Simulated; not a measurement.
Values are calculated unless marked as measured or tabulated.
Coulomb parameter of the 6d shell of neutral seaborgium in the model configuration [Rn] 5f14 6d2 7s2 7p2, as a second difference U = [E(n + 0.5) + E(n - 0.5) - 2 E(n)] / (0.5)^2 with all orbitals relaxed. "Bare": the charge of the atom changes with n. "Screened": the 7p shell takes up the change at fixed total charge, which measures U(6d,6d) + U(7p,7p) - 2 U(6d,7p). Code: a radial shooting solver on a logarithmic mesh with Libxc functionals. Model: scalar-relativistic Kohn-Sham, PBE, spin-unpolarised, spherical densities, point nucleus.

case                       configuration  E - E(n) (eV)
start              [Rn] 5f14 6d2 7s2 7p2          0.000
bare +0.5        [Rn] 5f14 6d2.5 7s2 7p2         -3.260
bare -0.5        [Rn] 5f14 6d1.5 7s2 7p2          5.190
screened +0.5  [Rn] 5f14 6d2.5 7s2 7p1.5         -2.494
screened -0.5  [Rn] 5f14 6d1.5 7s2 7p2.5          2.869

U(bare) = 7.720 eV, U(screened by 7p) = 1.498 eV, against the Slater integral F0(6d,6d) = 11.703 eV with frozen orbitals. The step up makes a negative ion, whose loosely bound charge lowers the bare value.

Time and hardware: 5 timed runs behind this took 0.16 to 0.17 s of wall time each (median 0.17 s), on one thread (processor not recorded).
